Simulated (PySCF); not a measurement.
Several orderings of computed values.

Species are written as SMILES; each is one conformer at its optimised geometry, gas phase, non-relativistic unless stated. Electronic properties by PySCF.

The conformers computed, where there is a choice (atom-mapped SMILES and torsion angles):
- `[CH3:1][SiH2:2][Si@@H:3]([CH3:4])[SiH2:5][C@@H:6]([F:7])[CH:8]=[O:9]`: C1–Si2–Si3–C4 54°, Si2–Si3–Si5–C6 38°, Si3–Si5–C6–F7 -55°, Si5–C6–C8–O9 73°
- `[CH3:1]/[CH:2]=[CH:3]\[C:4]1=[C:5]([F:6])[CH:7]=[CH:8][SiH2:9]1`: C2–C3–C4–C5 180°
- `[CH2:1]=[C:2]([F:3])[C:4](=[CH2:5])[C:6]#[C:7][CH2:8][SiH3:9]`: C1–C2–C4–C5 -178°
- `[CH3:1][SiH:2]([CH3:3])[SiH2:4][C@@H:5]([F:6])[SiH2:7][CH:8]=[O:9]`: C1–Si2–Si4–C5 -62°, Si2–Si4–C5–F6 57°, Si4–C5–Si7–C8 70°, C5–Si7–C8–O9 -2°
- `[CH3:1][O:2][C:3](=[O:4])[C@H:5]1[CH2:6][CH2:7][Si:8]1([NH2:9])[NH2:10]`: C1–O2–C3–O4 -1°, O2–C3–C5–C6 156°, H–N9–Si8–C7 -85°, H–N9–Si8–C7 54°, H–N10–Si8–C7 69°, H–N10–Si8–C7 -157°
- `[CH3:1][C@@H:2]([F:3])[C@H:4]1[CH2:5][CH2:6][Si@H:7]1[PH2:8]`: C1–C2–C4–C5 72°, H–P8–Si7–C6 157°, H–P8–Si7–C6 -109°
- `[CH3:1][C:2]([CH3:3])([CH3:4])[CH2:5][O:6][SiH2:7][O:8][SiH3:9]`: C1–C2–C5–O6 -179°, C2–C5–O6–Si7 -155°, C5–O6–Si7–O8 175°, O6–Si7–O8–Si9 151°
- `[CH2:1]=[CH:2][SiH2:3][C@@H:4]([CH2:5][F:6])[CH:7]([Cl:8])[Cl:9]`: C1–C2–Si3–C4 -119°, C2–Si3–C4–C5 40°, Si3–C4–C5–F6 53°, Si3–C4–C7–Cl8 49°

The conformers of `CO[Si@H]1N(C)CCN1C=O`, `CC[C@@](C)(CO)[SiH2]O[SiH3]` and `CC(=O)CO[SiH]1NCCN1` aren't listed.

(1) Rank by dipole moment, lowest first (PBE0/pcSseg-1 at GFN2-xTB geometries).
A. `COC(=O)[C@H]1CC[Si]1(N)N`
B. `C/C=C\C1=C(F)C=C[SiH2]1`
C. `C[SiH2][Si@@H](C)[SiH2][C@@H](F)C=O`
D. `C#C[C@@H]1[SiH2]/C(=C/C)[C@H]1F`
E. `C[C@@H](F)[C@H]1CC[Si@H]1P`
F. `C[SiH](C)[SiH2][C@@H](F)[SiH2]C=O`
G. `C=C(F)C(=C)C#CC[SiH3]`

(2) Rank by smallest rotational constant, lowest first (GFN2-xTB).
A. `C[SiH](C)[SiH2][C@H]([SiH2]C=O)F`
B. `C=C(F)C(=C)C#CC[SiH3]`
C. `C=CC#C[C@]1([SiH3])[C@H](F)C1`
D. `C#C[C@@H]1[SiH2]/C(=C/C)[C@H]1F`

(3) Rank by HOMO–LUMO gap, lowest first (PBE0/pcSseg-1 at GFN2-xTB geometries).
A. `CC[C@@](C)(CO)[SiH2]O[SiH3]`
B. `C#C[C@@H]1[SiH2]/C(=C/C)[C@H]1F`
C. `CC(C)(C)CO[SiH2]O[SiH3]`
D. `CO[Si@H]1N(C)CCN1C=O`
E. `COC(=O)[C@H]1CC[Si]1(N)N`
F. `C[C@@H](F)[C@H]1CC[Si@H]1P`

(4) Rank by HOMO energy, lowest first (PBE0/pcSseg-1 at GFN2-xTB geometries).
A. `C=CC#C[C@@]1([SiH3])C[C@H]1F`
B. `CC(C)(C)CO[SiH2]O[SiH3]`
C. `C#C[C@@H]1[SiH2]/C(=C/C)[C@H]1F`
D. `CC(=O)CO[SiH]1NCCN1`
E. `C[SiH](C)[SiH2][C@@H](F)[SiH2]C=O`
F. `[Si@H]1(OC)N(C)CCN1C=O`
G. `CC[C@@](C)(CO)[SiH2]O[SiH3]`
H. `C(=C)[SiH2][C@@H](CF)C(Cl)Cl`

Answers

(1) F (0.97 D), E (1.52 D), B (1.68 D), D (2.13 D), G (2.31 D), A (2.66 D), C (2.88 D).

(2) A (0.423 GHz), B (0.488 GHz), C (0.611 GHz), D (0.748 GHz).

(3) B (6.43 eV), D (6.86 eV), A (7.42 eV), F (7.61 eV), E (7.73 eV), C (8.40 eV).

(4) H (-8.12 eV), B (-8.01 eV), G (-7.50 eV), C (-7.23 eV), E (-7.10 eV), A (-6.66 eV), F (-6.42 eV), D (-5.87 eV).

Cost: 13 timed runs behind this (PBE0/pcSseg-1 NMR shielding; inputs of 18 to 25 atoms) took 41 s to 2.2 min of wall time each (median 72 s), on one thread of various Arm Neoverse processors. The hosts were shared, so the times are rough.
